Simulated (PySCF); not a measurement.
ZnH2SO

ZnH2SO is a small molecule, neutral, singlet. The structure, one conformer, was relaxed in the gas phase by PBE0-D3(BJ)/def2-SVP. No frequency run checks that it is a minimum.

SMILES: [OH][Zn][SH]

```csv
atom,x (Å),y (Å),z (Å)
O1,1.744,-0.278,-0.761
Zn2,0.195,0.300,-0.122
S3,-1.643,1.186,0.619
H4,1.872,-1.231,-0.751
H5,-2.144,-0.013,0.994
```

Shieldings: GIAO PBE0/pcSseg-2. Shifts are against computed references at the same level: H TMS (σ 31.24 ppm). Core levels by delta-SCF with SCAN, pcX-2 on the ionised atom and pcseg-1 elsewhere, spin-free X2C (2p3/2 is the spin-free 2p value less a third of a first-order spin-orbit splitting); from the vacuum level, for chosen atoms.

Q: Give the NMR and core-level values of the distinct atoms.

A: 
```csv
atoms,bonded to,σ (ppm),δ (ppm),core level (eV)
O1,1 Zn + 1 H,314.3,-,1s 537.57
Zn2,1 O + 1 S,1620.1,-,-
S3,1 Zn + 1 H,817.6,-,2p3/2 169.28
H4,1 O,30.51,0.74,-
H5,1 S,31.87,-0.63,-
```

Values are those of this one static structure; atoms that internal rotation interchanges would show their mean in an NMR spectrum.

Q: By CAM-B3LYP/def2-SVPD (TDDFT singlets, Tamm-Dancoff triplets, ionisation by delta-SCF), where does absorption start, and what does vertical ionisation take?

A: The lowest singlet lies at 4.98 eV (f 0.017), the strongest of the first 6 at 7.00 eV (f 0.192), the lowest triplet at 4.65 eV; vertical ionisation takes 9.94 eV.

The 3 runs behind this took 56 s in all, one thread each of Arm Neoverse N1 on a shared host, launched as `OMP_NUM_THREADS=1 python cluster_run.py task.json out`.
